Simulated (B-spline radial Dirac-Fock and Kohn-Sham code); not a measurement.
EELS cross sections of the Th M5 edge

System: neutral thorium, configuration 1s2 2s2 2p6 3s2 3p6 3d10 4s2 4p6 4d10 4f14 5s2 5p6 5d10 6s2 6p6 6d2 7s2. Method: the first Born approximation with generalised oscillator strengths from a Dirac-Hartree-Slater potential (longitudinal and transverse terms; continuum final states only, so no white lines or fine structure). Computed with a radial finite-basis atomic code. The edge is taken at 3332.0 eV (tabulated value).

Partial cross sections σ(β, Δ) in barn, integrated over a window Δ above the edge and up to the collection semi-angle β, for parallel illumination:

```tsv
E₀ (kV)	β (mrad)	Δ = 25 eV	Δ = 50 eV	Δ = 100 eV	Δ = 200 eV	Δ = 300 eV
60	5	0.558	1.26	2.57	4.87	6.83
60	50	26.6	60.5	124	238	339
80	5	0.768	1.74	3.54	6.70	9.40
80	50	28.1	63.8	131	252	360
100	10	3.59	8.14	16.6	31.5	44.3
100	100	41.7	94.6	195	379	546
120	5	1.20	2.71	5.52	10.5	14.7
120	50	?	?	?	?	?
120	100	39.5	89.7	185	360	519
200	5	2.13	4.82	9.82	18.6	26.1
200	10	6.72	15.2	31.2	59.4	83.8
300	5	3.49	7.90	16.1	30.6	43.1
300	10	9.23	21.0	43.0	82.2	116
300	100	30.4	68.8	142	277	401
```

**Question.** Give the row for 120 kV and 50 mrad.

**Answer.** 28.6 b for 25 eV, 64.9 b for 50 eV, 134 b for 100 eV, 258 b for 200 eV, 369 b for 300 eV.
